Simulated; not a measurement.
`CC1=C(F)[SiH]1F` + H₂O → `OC1=C(F)[SiH]1F` + CH₄  (formal hydrolysis of a C–C bond)

Computed with an electronic-structure code on PBE0-D4/def2-TZVP structures; ΔE is electronic, products minus reactants. CCSD(T)/CBS adds triple-zeta CCSD(T) − MP2 to the extrapolated MP2 energy (def2 sets, frozen cores). This one scheme is used for every species. Functionals use def2-TZVPP. One conformer a species, not always the lowest.

**Question.** Is it downhill or uphill in electronic energy at CCSD(T)/CBS, and by how much? (Estimate.)

**Answer.** The calculation gave: Uphill: ΔE = +42.1 kJ/mol.

**Question.** What do these levels give: ωB97X-V, CCSD(T)/def2-TZVPP, HF/def2-QZVPP, MP2/def2-QZVPP, SCS-MP2/def2-QZVPP, HF/CBS(def2)? (Estimate.)

**Answer.** The calculation gave: ωB97X-V 30.0, CCSD(T)/def2-TZVPP 36.9, HF/def2-QZVPP 32.9, MP2/def2-QZVPP 45.4, SCS-MP2/def2-QZVPP 41.8, HF/CBS(def2) 33.0 kJ/mol.

Largest T1 diagnostic among the species: 0.014.

The D4 term adds +3.4 kJ/mol with B3LYP and +2.0 kJ/mol with PBE0; it sums over pairs of atoms, weighted by their polarisabilities, and B3LYP, whose exchange is more repulsive, gets the larger term. From PBE to PBE0 (25 % exact exchange), in def2-TZVPP and without D4, ΔE moves by +6.4 kJ/mol. In def2-TZVPP, CCSD(T) changes the Hartree–Fock value by +4.5 kJ/mol (the triples alone add −1.1 kJ/mol) and MP2 changes it by +9.9 kJ/mol.

B3LYP here is the variant with VWN-RPA as its local correlation; programs differ in this.

Wall times of runs on species here (3 to 10 atoms): PBE0-D4/def2-TZVPP single point (4 runs), 0.2 to 2.6 s each; wB97X-V/def2-TZVPP single point (4 runs), 0.5 to 6.5 s each; PBE0-D4/def2-TZVP relaxation (4 runs), 0.8 to 25 s each; CCSD(T)/def2-TZVPP single point (4 runs), 0.3 s to 2.2 min each. They ran on 2 to 4 threads of Arm Neoverse V1 or Intel Xeon Platinum 8375C (where recorded). Some hosts were shared with other jobs. The program was a development build.
